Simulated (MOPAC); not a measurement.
MOPAC input (PM3):

```
PM3 FORCE THERMO(298,298) PRECISE LET CHARGE=1 GEO-OK AUX(PRECISION=9) THREADS=1
ClGe

Cl    0.00000000 1    0.00000000 1   -1.32093337 1
Ge   -0.00000000 1   -0.00000000 1    0.68516610 1
```

From the last part of the output:

```
    Ge    2   2.349561   2.349629

          HEAT OF FORMATION =     256.038378 KCALS/MOLE

          ZERO POINT ENERGY       0.585 KCAL/MOL

           NORMAL COORDINATE ANALYSIS (Total motion = 1 Angstrom)

   Root No.       1

                 1 Sig

                 409.2

           1    0.6719
           2   -0.0000
           3   -0.0000
           4   -0.3281
           5    0.0000
           6    0.0000

           MASS-WEIGHTED COORDINATE ANALYSIS (NORMAL COORDINATES)

   Root No.       1

                 1 Sig

                 409.2

           1    0.8197
           2   -0.0000
           3   -0.0000
           4   -0.5728
           5    0.0000
           6    0.0000

          DESCRIPTION OF VIBRATIONS

 VIBRATION          1    1Sig        ATOM PAIR     ENERGY CONTRIBUTION    RADIAL
 FREQUENCY           409.17         Cl1 -- Ge2        +100.0% (100.0%)    100.0%
 TRANSITION DIPOLE   1.7004
 TRAVEL (Ang.)       0.0832
 REDUCED MASS       23.8195
 EFFECTIVE MASS     46.1877
 FORCE CONSTANT      2.3496

      SYMMETRY NUMBER FOR POINT-GROUP C*v =  1

          SYSTEM IS A GROUND STATE

 ClGe

          MOLECULE IS LINEAR

          THERE ARE  1 GENUINE VIBRATIONS IN THIS SYSTEM
          THIS THERMODYNAMICS CALCULATION IS LIMITED TO
          MOLECULES WHICH HAVE NO INTERNAL ROTATIONS

                    CALCULATED THERMODYNAMIC PROPERTIES
                                          *
   TEMP. (K)   PARTITION FUNCTION   H.O.F.    ENTHALPY  HEAT CAPACITY ENTROPY
                                   KCAL/MOL   CAL/MOLE    CAL/K/MOL  CAL/K/MOL

 298.00  VIB.     0.1161D+01                   188.3763     1.4499     0.9288
         ROT.     0.1178D+04                   592.1869     1.9872    16.0395
         INT.     0.1367D+04                   780.5631     3.4371    16.9683
         TRA.     0.1086D+28                  1480.4672     4.9680    39.9464
         TOT.                      256.038    2261.0303     8.4051    56.9147

   *: NOTE: HEATS OF FORMATION ARE RELATIVE TO THE
            ELEMENTS IN THEIR STANDARD STATE AT 298K
              (=  Standard Enthalpy of Formation).

            Hvib:  Zero-point energy is not included.
                   frequencies of less than zero cm-1 are not included.
            Hrot = (3/2)RT
            Htra = (3/2)RT + pV = (5/2)RT

            Heat capacity is Cp, not Cv

          For more information, see: HTTP://OpenMOPAC.net/Manual/thermochemistry.html

           FORCE CONSTANT IN CARTESIAN COORDINATES (Millidynes/A)

    ATOM   CHEMICAL       X               Y               Z
   NUMBER   SYMBOL  FORCE CONSTANT  FORCE CONSTANT  FORCE CONSTANT

      1      Cl        2.349561        0.000299        0.000299
      2      Ge        2.349561        0.000299        0.000299

 **********************
 *                    *
 * JOB ENDED NORMALLY *
 *                    *
 **********************

 == MOPAC DONE ==
```

The dipole moment of an ion depends on the origin.
